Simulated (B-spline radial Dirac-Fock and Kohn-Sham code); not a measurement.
## M3 edges in EELS at 60 kV and 20 mrad, Hf to Md

The computed values come from an atomic code on a B-spline grid: the first Born approximation with generalised oscillator strengths from a Dirac-Hartree-Slater potential (longitudinal and transverse terms; continuum final states only, so no white lines or fine structure). Partial cross sections in barn for windows above the edge. Edges are tabulated values, any marked * orbital energies of the model.

| Z | element | edge (eV) | Δ = 50 eV | Δ = 100 eV | Δ = 200 eV |
| --- | --- | --- | --- | --- | --- |
| 72 | Hf | 2107.0 | 29.8 | 57.7 | 107 |
| 73 | Ta | 2194.0 | 25.7 | 50.2 | 93.2 |
| 77 | Ir | 2551.0 | 14.6 | 29.3 | 55.5 |
| 78 | Pt | 2645.0 | 12.8 | 25.8 | 49.1 |
| 79 | Au | 2743.0 | 11.1 | 22.6 | 43.2 |
| 85 | At | 3426.0 | 5.43 | 10.6 | 20.1 |
| 87 | Fr | 3663.0 | 4.57 | 8.59 | 16.0 |
| 89 | Ac | 3909.0 | 3.29 | 6.41 | 12.2 |
| 91 | Pa | 4174.0 | 2.56 | 5.01 | 9.53 |
| 96 | Cm | 4838.0 | 1.44 | 2.83 | 5.41 |
| 97 | Bk | 4976.0 | 1.32 | 2.57 | 4.90 |
| 98 | Cf | 5116.0 | 1.19 | 2.31 | 4.40 |
| 100 | Fm | 5392.1* | 0.971 | 1.87 | 3.57 |
| 101 | Md | 5539.5* | 0.876 | 1.69 | 3.22 |
